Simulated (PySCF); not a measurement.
ClLi. Atoms are numbered in the order given.

```xyz
2

Li     0.0000     0.0000    -1.7170
Cl     0.0000     0.0000     0.3030
```

Geometry: PBE0-D3(BJ)/def2-TZVPD.

Computed with CAM-B3LYP/def2-TZVPD in PySCF.

Mulliken values depend strongly on the basis, most of all with diffuse functions as here. ESP charges are fitted to the potential on shells at 1.4 to 2.0 van der Waals radii. Atomic charges (e):

```tsv
atom	ESP fit	Mulliken	IAO	meta-Löwdin
Li1	0.72	0.82	0.87	[?]
Cl2	-0.72	-0.82	-0.87	[?]
```

### Question
Fill in the missing entries. (Estimate from the structure and the level; the computed values follow.)

### Answer

- Li1, meta-Löwdin: 0.84
- Cl2, meta-Löwdin: -0.84
